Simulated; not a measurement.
Cartesian coordinates in Å:
```
C -2.292 0.385 -2.103
C -1.410 0.237 -1.295
C -0.415 0.070 -0.382
C 0.477 -0.080 0.437
Al 1.870 -0.314 1.716
H -3.071 0.516 -2.816
H 3.256 0.397 1.459
H 1.585 -1.211 2.984
```

Charge 0, multiplicity 1.

List the PBE0/def2-TZVPP orbital energies in eV. (An estimate is asked.)

The calculation gave: Occupied: -1528.16, -279.17, -279.07, -278.98, -278.31, -114.03, -74.17, -73.95, -73.92, -22.65, -20.90, -17.64, -14.94, -12.89, -10.28, -10.27, -9.96, -8.85, -7.70, -7.51. Lowest empty: -2.23, -1.13, -0.23, 0.94, 1.17, 1.96, 2.45, 2.75.
